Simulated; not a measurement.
Te III, configuration [Kr] 4d10 5s2 5p1.5 6s0.5 (fractional occupations, a model configuration).

All-electron calculation, Dirac Kohn-Sham, PBE, spin-unpolarised, spherical densities, point nucleus; open shells are shared between the two j in proportion to 2j + 1. Program: a radial shooting solver on a logarithmic mesh with Libxc functionals.

Energy parts (hartree):
part                        energy
total                  -6795.56250
kinetic                 7187.13377
electron-nucleus      -16469.22144
Hartree                 2661.91737
exchange-correlation    -175.39221

Orbitals (lengths in bohr, moments of r in powers of bohr; r(90%) holds 90 % of the orbital's charge):
| orbital | occ. | eigenvalue (hartree) | <1/r> | <r> | r(90%) | small-component weight |
|---|---|---|---|---|---|---|
| 1s1/2 | 2 | -1162.345 | 55.58 | 0.02781 | 0.0500 | 3.66e-02 |
| 2s1/2 | 2 | -178.8688 | 12.94 | 0.1194 | 0.185 | 7.80e-03 |
| 2p1/2 | 2 | -167.6319 | 12.93 | 0.1008 | 0.165 | 7.83e-03 |
| 2p3/2 | 4 | -157.5442 | 11.96 | 0.1064 | 0.173 | 7.45e-03 |
| 3s1/2 | 2 | -36.24053 | 4.603 | 0.3218 | 0.473 | 2.29e-03 |
| 3p1/2 | 2 | -31.62168 | 4.512 | 0.3122 | 0.470 | 2.24e-03 |
| 3p3/2 | 4 | -29.74144 | 4.275 | 0.3236 | 0.486 | 2.13e-03 |
| 3d3/2 | 4 | -21.59727 | 4.127 | 0.2947 | 0.464 | 2.01e-03 |
| 3d5/2 | 6 | -21.20411 | 4.065 | 0.2983 | 0.469 | 1.98e-03 |
| 4s1/2 | 2 | -6.83406 | 1.835 | 0.7644 | 1.10 | 6.43e-04 |
| 4p1/2 | 2 | -5.24657 | 1.723 | 0.8012 | 1.17 | 5.81e-04 |
| 4p3/2 | 4 | -4.88935 | 1.646 | 0.8297 | 1.22 | 5.49e-04 |
| 4d3/2 | 4 | -2.35550 | 1.385 | 0.9600 | 1.47 | 4.08e-04 |
| 4d5/2 | 6 | -2.30123 | 1.366 | 0.9717 | 1.49 | 3.99e-04 |
| 5s1/2 | 2 | -1.26607 | 0.6666 | 1.956 | 2.82 | 1.17e-04 |
| 5p1/2 | 0.5 | -0.90372 | 0.5723 | 2.254 | 3.29 | 8.79e-05 |
| 5p3/2 | 1 | -0.86251 | 0.5505 | 2.333 | 3.40 | 8.26e-05 |
| 5d3/2 | 0 | -0.42000 | 0.3668 | 3.454 | 5.15 | 3.93e-05 |
| 6s1/2 | 0.5 | -0.41900 | 0.2857 | 4.503 | 6.37 | 2.85e-05 |
| 5d5/2 | 0 | -0.41635 | 0.3634 | 3.485 | 5.19 | 3.88e-05 |
| 6p1/2 | 0 | -0.32594 | 0.2459 | 5.244 | 7.42 | 2.23e-05 |
| 6p3/2 | 0 | -0.31715 | 0.2399 | 5.370 | 7.59 | 2.16e-05 |

The highest occupied level is 6s1/2 at -11.402 eV. The configuration is held as typed, so some empty levels lie below it. The density falls to 0.001 e/bohr^3 at r = 4.29 bohr.

The calculation behind this took 0.22 s of wall time on one thread (processor not recorded).
